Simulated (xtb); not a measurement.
Si(H)(NHSiH3)2(Me) (CH₁₂N₂Si₃), SMILES C[SiH](N[SiH3])N[SiH3]. All values are semi-empirical tight-binding results from xtb (GFN2-xTB unless named), good for trends rather than for accurate numbers. The structure is a stationary point at GFN2-xTB. One conformer was computed; it need not be the lowest.

Computed properties:
| Quantity | Result |
|---|---|
| orbital gap | 5.17 eV |
| dipole moment | 0.63 D |
| zero-point energy | 77.9 kcal/mol |
| G − E(el) at 298.15 K (modified RRHO) | 53.8 kcal/mol |
| static polarisability (D4 model) | 118.7 bohr³ |
| solvation energy, GFN2-xTB/ALPB(water) | 0.0 kcal/mol |
| solvation energy, GFN2-xTB/ALPB(hexane) | -3.3 kcal/mol |
